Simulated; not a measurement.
cis-MnBr2(acac)2 (C10H14Br2MnO4). The state is a doublet with charge 0. Geometry PBE-D4/def2-SVP; atoms count from 1.

```xyz
31

Mn   -0.273    1.011   -0.689
Br   -1.009    3.168   -0.075
Br   -0.219    1.375   -3.020
O    -0.162    0.543    1.201
C    -1.132    0.244    1.980
C    -0.761    0.112    3.436
C    -2.465    0.049    1.558
C    -2.859    0.105    0.206
C    -4.281   -0.188   -0.196
O    -2.080    0.401   -0.770
H    -1.577   -0.320    4.043
H     0.153   -0.505    3.535
H    -0.513    1.120    3.829
H    -3.219   -0.212    2.311
H    -4.892   -0.559    0.646
H    -4.287   -0.928   -1.021
H    -4.736    0.741   -0.598
O     1.557    1.535   -0.549
C     2.600    0.854   -0.859
C     3.894    1.622   -0.780
C     2.587   -0.500   -1.250
C     1.413   -1.284   -1.271
C     1.473   -2.745   -1.642
O     0.243   -0.844   -0.996
H     4.779    0.978   -0.933
H     3.883    2.418   -1.554
H     3.962    2.132    0.201
H     3.541   -0.981   -1.498
H     2.508   -3.126   -1.694
H     0.989   -2.877   -2.633
H     0.885   -3.340   -0.916
```

Single mean-field runs in def2-TZVP are fitted with def2-universal-jkfit. The charge 0 doublet is spin-contaminated (final ⟨S²⟩ up to 1.79, 0.75 for a pure state). The name describes the quartet; other states may take another shape. At PBE0-D4/def2-TZVP a quartet of charge 0 lies 1.19 eV below the doublet, each at its own geometry.

(1) Estimate the Mulliken populations of the heavy atoms from the PBE0/def2-TZVP orbitals of the program.

(2) Where does the spin sit?

(3) And the Mayer bond orders between heavy atoms (over 0.3)?

Results:

(1) 
| atom | charge (e) | spin (α − β) | d electrons |
| --- | --- | --- | --- |
| Mn1 | 0.30 | 1.27 | 5.23 |
| Br2 | -0.25 | -0.13 | – |
| Br3 | -0.25 | -0.13 | – |
| O4 | -0.28 | -0.02 | – |
| C5 | 0.40 | 0.01 | – |
| C6 | -0.39 | 0.00 | – |
| C7 | -0.43 | 0.00 | – |
| C8 | 0.43 | -0.01 | – |
| C9 | -0.39 | 0.00 | – |
| O10 | -0.26 | 0.01 | – |
| O18 | -0.26 | 0.01 | – |
| C19 | 0.43 | -0.01 | – |
| C20 | -0.39 | 0.00 | – |
| C21 | -0.43 | 0.00 | – |
| C22 | 0.40 | 0.01 | – |
| C23 | -0.39 | 0.00 | – |
| O24 | -0.28 | -0.02 | – |
Mulliken values depend strongly on the basis.

(2) Summed by element: Mn 1.27, Br -0.25, O -0.02, C 0.00, H 0.00, of 1 unpaired in all. Largest on single atoms: Mn1 1.27, Br3 -0.13, Br2 -0.13.

(3) Mn1–Br2 1.12 (2.36 Å); Mn1–Br3 1.12 (2.36 Å); Mn1–O4 0.62 (1.95 Å); Mn1–O10 0.71 (1.91 Å); Mn1–O18 0.71 (1.91 Å); Mn1–O24 0.62 (1.95 Å); O4–C5 1.41 (1.28 Å); C5–C6 0.97 (1.51 Å); C5–C7 1.36 (1.41 Å); C7–C8 1.38 (1.41 Å); C8–C9 0.98 (1.51 Å); C8–O10 1.36 (1.28 Å); O18–C19 1.36 (1.28 Å); C19–C20 0.98 (1.51 Å); C19–C21 1.38 (1.41 Å); C21–C22 1.36 (1.41 Å); C22–C23 0.97 (1.51 Å); C22–O24 1.41 (1.28 Å).
